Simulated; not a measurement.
Cartesian coordinates (Å):
```xyz
20

C      3.1698     0.4892    -0.3146
C      2.2974     1.5744    -0.1924
C      0.9212     1.3626    -0.1025
C      0.3908     0.0603    -0.1315
C     -1.0673    -0.1647    -0.0354
C     -1.9025     0.6191     0.7791
N     -3.2173     0.4244     0.8658
C     -3.7225    -0.5745     0.1396
N     -3.0381    -1.3899    -0.6650
C     -1.7259    -1.1791    -0.7515
C      1.2794    -1.0230    -0.2540
C      2.6554    -0.8100    -0.3455
H      4.2471     0.6555    -0.3856
H      2.6901     2.5938    -0.1746
H      0.2469     2.2189    -0.0334
H     -1.4782     1.4207     1.3949
H     -4.8038    -0.7413     0.2107
H     -1.1631    -1.8284    -1.4323
H      0.8903    -2.0434    -0.2530
H      3.3303    -1.6646    -0.4337
```
Charge 0, multiplicity 1.

Computed with frozen-core CCSD(T)/cc-pVDZ // B3LYP-D3(BJ)/def2-SVP. The restricted HF reference is unstable towards unrestricted orbitals.

| Quantity | Result |
|---|---|
| HF energy | -492.27926 Ha |
| MP2 correlation energy | -1.60984 Ha |

Question: Estimate the CCSD correlation energy, the (T) correction, the total energy and the T1 diagnostic.

Answer: 
* **CCSD correlation energy**: -1.66030 Ha
* **(T) correction**: -0.07808 Ha
* **CCSD(T) total energy**: -494.01764 Ha
* **T1 diagnostic**: 0.012
